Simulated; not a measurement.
# Worked example: C6H3FZr + CH2O2 → C6H4OZr + CHFO

Gas-phase species: C6H3FZr `C#[C][Zr]([F])([C]#C)[C]#C`, singlet; CH2O2 (formic acid) `O=CO`, singlet; C6H4OZr `C#[C][Zr]([OH])([C]#C)[C]#C`, singlet; CHFO (formyl fluoride) `O=CF`, singlet. The partners trade F for OH: Zr–F and C–OH bonds give way to Zr–OH and C–F.

Shapes, held fixed at every level: PBE0-D4/def2-TZVP. Flexible molecules stand in one conformer, not always the lowest. Programs: an electronic-structure code. The zero-point and thermal change to 298 K, harmonic and unscaled (PBE0-D4/def2-TZVP), is -5.3 kJ/mol.

At MP2/def2-TZVPP; 1 Eh = 2625.50 kJ/mol:

| species | energy (Eh) |
| --- | --- |
| C6H3FZr | -376.479704 |
| CH2O2 | -189.477454 |
| C6H4OZr | -352.454788 |
| CHFO | -213.478040 |

Question: Work out ΔH(298 K) of the reaction at this level.

Answer: 
1. Products less reactants: (-352.454788) + (-213.478040) − [(-376.479704) + (-189.477454)] = 0.024330 Eh = +63.9 kJ/mol.
2. With the thermal change: +63.9 + (-5.3) = +58.6 kJ/mol.

Other levels give +60.9 (CCSD/def2-SVP) to +67.7 kJ/mol (PBE0-D4/def2-TZVPP). No measured value is set beside it here. For atoms past krypton def2 sets carry core potentials with scalar relativity. Outer-core shells of Zr are correlated, in sets that cover them unevenly.

Run times: 32 timed runs behind this (inputs of 4 to 12 atoms) took 0.3 s to 5.3 min of wall time each (median 5.5 s), on 2 to 4 threads of various AMD EPYC and Arm Neoverse processors, plus one NVIDIA H100 GPU for 8 of the runs. The hosts and some GPUs were shared with other jobs. The program was a development build.
